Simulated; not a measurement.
Two members of one family (BH3 adduct), computed with an electronic-structure code in the gas phase; def2 core potentials for Te, no spin–orbit coupling. The two geometries come from different levels. A negative affinity means that the extra electron isn't bound at that geometry and level; within about 0.2 eV of zero the sign isn't settled. Binding counts from free atoms in the multiplicity of their measured ground term, without zero-point energy. A dash marks a value that wasn't run or was left out as unsound. The structures are stationary points that may keep the symmetry of their start. Remarks come from the PBE and PBE0 runs and from stability tests at other levels; not every state was tested. A HOMO above zero means that the electron is unbound at that level and held by the basis, or that self-interaction error raises the level; the energy of removing that electron tells which.

First: B(TeMe2)H3 (singlet, charge 0, B3LYP-D4/def2-SVP geometry).

```xyz
13

B    -1.451   -0.917   -1.037
Te   -0.478   -0.331    0.988
C    -0.169    1.768    0.562
C     1.555   -0.894    0.509
H     0.161    1.849   -0.482
H     0.574    2.185    1.254
H    -1.136    2.272    0.688
H     1.749   -0.591   -0.527
H     2.251   -0.410    1.208
H     1.621   -1.986    0.599
H    -2.548   -0.397   -0.948
H    -1.448   -2.133   -0.978
H    -0.680   -0.414   -1.836
```

| level | HOMO (eV) | LUMO (eV) | gap (eV) | vertical EA (eV) | binding per atom (eV) |
| --- | --- | --- | --- | --- | --- |
| r2SCAN-D4/def2-TZVPD | -6.34 | -1.57 | 4.76 | -0.24 | 3.48 |
| r2SCANh-D4/def2-TZVP | -6.72 | -1.24 | 5.47 | – | 3.46 |
| PBE0-D4/def2-TZVPD | -7.15 | -1.02 | 6.13 | -0.23 | 3.48 |
| r2SCAN0-D4/def2-TZVP | -7.29 | -0.80 | 6.49 | – | 3.44 |
| LC-ωPBE/def2-TZVP | -9.65 | 1.19 | 10.83 | – | 3.43 |

Remarks: HOMO above zero (-1 doublet).

Second: B(NHMe2)H3 (singlet, charge 0, PBE0-D4/def2-SVP geometry).

Cartesian coordinates in Å:
```
B 0.323 0.804 -1.244
N -0.179 0.263 0.210
C 0.946 -0.139 1.061
C -1.179 -0.803 0.080
H -0.630 1.070 0.643
H 1.635 0.708 1.163
H 1.481 -0.959 0.562
H 0.602 -0.471 2.054
H -1.541 -1.136 1.065
H -2.015 -0.433 -0.525
H -0.719 -1.646 -0.450
H 1.099 1.723 -1.007
H -0.690 1.173 -1.829
H 0.866 -0.156 -1.785
```

Question: Estimate the same table for the second.

Answer: 
| level | HOMO (eV) | LUMO (eV) | gap (eV) | vertical EA (eV) | binding per atom (eV) |
| --- | --- | --- | --- | --- | --- |
| r2SCAN-D4/def2-TZVPD | -6.63 | -0.13 | 6.51 | -0.80 | 3.69 |
| r2SCANh-D4/def2-TZVP | -7.12 | 0.51 | 7.63 | – | 3.67 |
| PBE0-D4/def2-TZVPD | -7.68 | -0.16 | 7.52 | -0.77 | 3.70 |
| r2SCAN0-D4/def2-TZVP | -7.87 | 0.87 | 8.75 | – | 3.65 |
| LC-ωPBE/def2-TZVP | -10.54 | 2.56 | 13.10 | – | 3.67 |

Remarks: HOMO above zero (-1 doublet).

Time and hardware: 18 timed runs behind this (inputs of 13 to 14 atoms) took 1.6 to 24 s of wall time each (median 3.7 s), on 4 threads of Arm Neoverse V1 or Arm Neoverse V2. Of these: LC-wPBE/def2-TZVP single point (2 runs, 13 to 14 atoms), 1.6 to 2 s each; PBE0-D4/def2-TZVP single point (2 runs, 13 to 14 atoms), 1.6 to 2.2 s each; r2SCANh-D4/def2-TZVP single point (2 runs, 13 to 14 atoms), 2.8 to 5 s each; B3LYP-D4/def2-SVP relaxation (13 atoms), 7.5 s; PBE0-D4/def2-TZVPD single point (4 runs, 13 to 14 atoms), 2.6 to 18 s each; r2SCAN-D4/def2-TZVPD single point (4 runs, 13 to 14 atoms), 3.8 to 24 s each. Launch command: `dft run in.yaml --threads 4 --pin off --events-out ev --progress --plain --max-ram 3916MiB`. Each time covers all that its run computed. The hosts were shared, and the program was a development build.
